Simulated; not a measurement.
```xyz
19

C     2.695   -1.198    0.847
N     1.388   -1.438    0.277
In   -0.001    0.000   -0.001
N    -1.808   -0.498   -0.749
C    -2.323   -1.849   -0.780
N     0.559    1.939    0.035
C    -0.358    3.047   -0.108
H     2.725   -1.210    1.947
H     3.423   -1.939    0.494
H     3.070   -0.221    0.527
H     1.049   -2.365    0.484
H    -2.543    0.186   -0.657
H    -1.511   -2.555   -0.973
H    -2.819   -2.172    0.147
H    -3.045   -1.978   -1.597
H     1.350    2.173    0.615
H    -1.153    2.787   -0.813
H    -0.846    3.361    0.827
H     0.147    3.928   -0.523
```

The species carries charge 0 and has multiplicity 1. In takes the def2 core potential.

Problem. List the PBE0/def2-TZVPP orbital energies in eV. (Estimate.)

Solution. The calculation gave: Occupied: -390.54, -390.54, -390.53, -278.44, -278.44, -278.44, -127.54, -84.03, -83.76, -83.76, -23.93, -23.81, -23.81, -20.66, -20.59, -20.59, -20.53, -20.53, -17.95, -17.81, -17.81, -13.20, -12.84, -12.84, -12.04, -11.57, -11.57, -11.48, -11.05, -11.05, -10.05, -8.58, -8.58, -6.80, -5.99, -5.99. Lowest empty: -0.62, 0.28, 0.67, 0.67, 1.84, 2.48, 2.48, 2.50.
